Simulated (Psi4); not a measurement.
The Psi4 input:
```
memory 2 GB

molecule mol {
-1 1
  C    -0.120595   -1.695859    0.008662
  C     0.478959   -0.514868    0.006682
  C    -0.036520    0.737111   -0.004464
  H    -1.215760   -1.893473    0.001174
  H     0.461673   -2.623511    0.018494
  N    -0.168140    1.908383   -0.012135
}

set basis def2-sv(p)
set reference rks

energy('m06-2x')
print_variables()
```

Estimate the total energy that M06-2X/def2-SV(P) run with Psi4 returns for this input.

-169.9986 Eh

What is the computed nuclear repulsion energy (M06-2X/def2-SV(P))?

82.9467 Eh

What is the computed number of basis functions (M06-2X/def2-SV(P))?

60

A gas-phase anion may not be bound at this level; its values then depend on the basis.
